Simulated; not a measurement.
Values are calculated unless marked as measured or tabulated.
Pa6+, configuration [Kr] 4d10 4f14 5s2 5p5 5d10 6s2 6p6 (not the ground configuration). Level of theory: scalar-relativistic Kohn-Sham, r2SCAN, spin-polarised, spherical densities, finite nucleus; open shells are filled with parallel spins first (spin-orbit coupling, left out, can overturn this in heavy ions); meta-GGA in the generalised Kohn-Sham scheme; Fermi nuclear charge, rms radius 5.6995 fm (a radial shooting solver on a logarithmic mesh with Libxc functionals).

Unscreened Slater integrals over Kohn-Sham orbitals (hartree). They are taken over the spin-up orbitals.

integral      value
F0(6p,6p)   0.54535
F2(6p,6p)   0.30151
F0(6p,6s)   0.58184
G1(6p,6s)   0.37451
F0(6p,5d)   0.65433
F2(6p,5d)   0.23434
G1(6p,5d)  0.070729
G3(6p,5d)  0.068783
F0(6s,6s)   0.63174
F0(6s,5d)   0.73756
G2(6s,5d)   0.12841
F0(5d,5d)    1.0172
F2(5d,5d)   0.54080
F4(5d,5d)   0.36917

Cost: the calculation behind this took 0.28 s of wall time on one thread (processor not recorded).
